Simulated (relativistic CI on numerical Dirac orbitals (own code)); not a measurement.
**Charge states of californium**

Computed by Dirac-Coulomb-Breit CI, KLI orbitals optimised for each configuration, model QED (radiative potential, 1s self-energy scaled to tabulated hydrogen-like ionisation energies), valence Slater integrals scaled by 0.9 (own radial code, finite nucleus).

Each species is treated in one configuration, given outside its closed core. Radial values are for the open shell of highest l, unscaled and averaged over j; ζ includes the Breit term. Labels give the leading LS character, summed over repeated terms.

| Ion | Configuration | Its lowest level | LS weight (%) | Next level | E (cm⁻¹) | g_J | g√(J(J+1)) | ζ (cm⁻¹) |
| --- | --- | --- | --- | --- | --- | --- | --- | --- |
| Cf | 5f10 7s2 | 5I_8 | 78 | 5I_7 | 8914.3 | 1.220 | 10.35 | 3429 |
| Cf⁺ | 5f10 7s | 6I_17/2 | 80 | 4I_15/2 | 1818.8 | 1.268 | 11.39 | 3407 |
| Cf²⁺ | 5f10 | 5I_8 | 79 | 5I_7 | 8811.1 | 1.221 | 10.36 | 3382 |
| Cf³⁺ | 5f9 | 6H°_15/2 | 73 | 6H°_13/2 | 7746.1 | 1.289 | 10.29 | 3587 |
| Cf⁴⁺ | 5f8 | 7F_6 | 74 | 7F_4 | 5190 | 1.447 | 9.37 | 3804 |
| Cf⁵⁺ | 5f7 | 8S°_7/2 | 77 | J = 7/2 (mixed) | 22319 | 1.923 | 7.63 | 4031 |
| Cf⁶⁺ | 5f6 | J = 0 (mixed) | 42 | 7F_1 | 5593.3 |  | 0.00 | 4265 |
| Cf⁷⁺ | 5f5 | 6H°_5/2 | 56 | 6H°_7/2 | 7422.3 | 0.475 | 1.40 | 4505 |
| Cf¹³⁺ | 4f14 5d10 5f3 6s2 6p2 | J = 9/2 (mixed) | 39 | J = 3/2 (mixed) | 17144 | 0.770 | 3.83 | 5098 |
| Cf¹⁴⁺ | 4f14 5d10 5f3 6s2 6p | 5K_5 | 53 | J = 4 (mixed) | 15792 | 0.765 | 4.19 | 5131 |
| Cf¹⁵⁺ | 4f14 5d10 5f3 6s2 | 4I°_9/2 | 78 | 4I°_11/2 | 14074 | 0.772 | 3.84 | 5167 |
| Cf¹⁶⁺ | 4f14 5d10 5f2 6s2 | 3H_4 | 85 | 3F_2 | 9921.9 | 0.830 | 3.71 | 5442 |
| Cf¹⁷⁺ | 4f14 5d10 5f 6s2 | 2F°_5/2 | 100 | 2F°_7/2 | 20102 | 0.855 | 2.53 | 5721 |
| Cf¹⁸⁺ | 4f14 5d10 6s2 | 1S_0 | 100 |  |  |  | 0.00 |  |
| Cf¹⁹⁺ | 4f14 5d10 6s | 2S_1/2 | 100 |  |  | 2.001 | 1.73 |  |
| Cf²⁰⁺ | 4f14 5d10 | 1S_0 | 100 |  |  |  | 0.00 |  |
| Cf²¹⁺ | 4f14 5d9 | 2D_5/2 | 100 | 2D_3/2 | 118030 | 1.198 | 3.54 | 47150 |
| Cf²²⁺ | 4f14 5d8 | 3F_4 | 87 | J = 2 (mixed) | 16443 | 1.216 | 5.44 | 48250 |
| Cf²³⁺ | 4f14 5d7 | 4F_9/2 | 59 | J = 3/2 (mixed) | 23295 | 1.230 | 6.12 | 49360 |
| Cf²⁴⁺ | 4f14 5d6 | J = 4 (mixed) | 40 | J = 2 (mixed) | 14486 | 1.254 | 5.61 | 50480 |
| Cf²⁵⁺ | 4f14 5d5 | J = 5/2 (mixed) | 26 | J = 5/2 (mixed) | 101170 | 1.302 | 3.85 | 51600 |
| Cf²⁶⁺ | 4f14 5d4 | 3P_0 | 60 | 5D_1 | 112380 |  | 0.00 | 52740 |
| Cf²⁷⁺ | 4f14 5d3 | J = 3/2 (mixed) | 45 | 4F_5/2 | 116520 | 0.722 | 1.40 | 53880 |

With one configuration, terms of near-neutral atoms and ions can be 10 to 25 % off, and close levels can change places.

At low charge ζ of a weakly bound d or f electron comes out too small.

Run times: 23 timed runs behind this needed 0.095 to 0.28 s of wall time each (median 0.12 s), on one thread (processor not recorded).
